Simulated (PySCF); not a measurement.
**Peak assignment**

Bonds (- single, = double, # triple, : aromatic): O1=C2 1.185 Å, C2-Br3 1.964 Å, C2-C4 1.485 Å, C4:C5 1.398 Å, C5:C6 1.392 Å, C6:C7 1.393 Å, C7:C8 1.397 Å, C8-Br9 1.884 Å, C8:C10 1.389 Å, C10:C4 1.403 Å. C5 carries H11; C6 carries H12; C7 carries H13; C10 carries H14.

[PySCF 2.14.0 with density-fitted response routines: geometry: PBE0-D3(BJ)/def2-SVP; shieldings: GIAO PBE0/pcSseg-1; a single conformation; no solvent model; non-relativistic]

Scale: TMS for ¹³C (σ = 184.41 ppm) and ¹H (σ = 31.27 ppm) (reference shieldings calculated alike).

Question: Assign these signals to the numbered atoms. ¹³C{¹H} NMR (computed): δ 182.5 (C), 145.2 (CH), 144.0 (C), 139.8 (CH), 139.3 (CH), 138.8 (C), 134.7 (CH).

Answer: 
| δ (ppm) | atoms | environment | reason |
| --- | --- | --- | --- |
| 182.5 | C2 | carbonyl carbon | – |
| 145.2 | C7 | aromatic CH | – |
| 144.0 | C8 | aromatic carbon bearing bromine | – |
| 139.8 | C10 | aromatic CH | the aromatic region |
| 139.3 | C5 | aromatic CH | – |
| 138.8 | C4 | substituted aromatic carbon | – |
| 134.7 | C6 | aromatic CH | the aromatic region |

C7 and C8; C10 and C5; C5 and C4 lie closer than the usual error of such a calculation, so a measured spectrum could show them in the other order.

Question: Assign these signals to the numbered atoms. ¹H NMR (400 MHz, computed): δ 8.51 (d, 1H), 8.29 (s, 1H), 7.82 (d, 1H), 7.57 (m, 1H).

Answer: 
```tsv
δ (ppm)	atoms	environment	reason
8.51	H11	hydrogen on an aromatic CH	ring current plus the deshielding of an ortho carbonyl group
8.29	H14	hydrogen on an aromatic CH	–
7.82	H13	hydrogen on an aromatic CH	–
7.57	H12	hydrogen on an aromatic CH	–
```

Spin–orbit coupling is missing: it shields a carbon bonded to bromine, so the measured shift of such a carbon is lower than the computed one. Shifts are as computed. Against solution values, carbons near 30 ppm lie about +2 ppm off and those near 130 ppm about +5 ppm; carbons on Br a further +13 ppm (rms about the fit 1.9 ppm; single classes can miss by 10 ppm). Of 1328 compounds with measured shifts, 309 miss one by over three times the rms of a fit or turn the order of signals round; such compounds aren't used in these exercises. Signals without a measured value on file couldn't be tested in this way; 1H shifts scatter by 0.2 ppm about their fit, and single ones miss by 0.5 ppm. No couplings were computed; multiplicities are counted from neighbouring protons, with m where these are inequivalent, close in shift, in a saturated or five-membered ring or joined by F or P, and br s for small geminal =CH2 splittings.

The PBE0/pcSseg-1 NMR shielding run behind this (14 atoms in its input) took 64 s of wall time on one thread of Arm Neoverse V1, with a peak memory of 1.1 GiB. The host was shared with other jobs, which can slow a run.
